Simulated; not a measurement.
Results of a calculation; reference values are marked as such.
The gallium ion Ga+, 30 electrons, occupied as [Ar] 3d10 4s2. Code: a radial shooting solver on a logarithmic mesh with Libxc functionals. Model: scalar-relativistic Kohn-Sham, exchange-only B88, spin-unpolarised, spherical densities, point nucleus.

Unscreened Slater integrals over Kohn-Sham orbitals (hartree). Empty in this configuration: 4p.

integral      value
F0(4s,4s)   0.40450
F0(4s,3d)   0.51638
G2(4s,3d)  0.053811
F0(4s,3p)   0.52485
G1(4s,3p)  0.029190
F0(4s,3s)   0.52640
G0(4s,3s)  0.021129
F0(4s,4p)   0.34755
G1(4s,4p)   0.21940
F0(3d,3d)    1.1538
F2(3d,3d)   0.52897
F4(3d,3d)   0.32820
F0(3d,3p)    1.2324
F2(3d,3p)   0.57822
G1(3d,3p)   0.71190
G3(3d,3p)   0.43225
F0(3d,3s)    1.2540
G2(3d,3s)   0.53937
F0(3d,4p)   0.40751
F2(3d,4p)  0.075071
G1(3d,4p)  0.030269
G3(3d,4p)  0.024768
F0(3p,3p)    1.3314
F2(3p,3p)   0.66389
F0(3p,3s)    1.3556
G1(3p,3s)   0.89567
F0(3p,4p)   0.41189
F2(3p,4p)  0.060693
G0(3p,4p)  0.013985
G2(3p,4p)  0.015743
F0(3s,3s)    1.3821
F0(3s,4p)   0.41268
G1(3s,4p)  0.015626
F0(4p,4p)   0.31019
F2(4p,4p)   0.15962

The run behind this took 0.1 s on one thread of Arm Neoverse V2. The host was shared with other jobs.
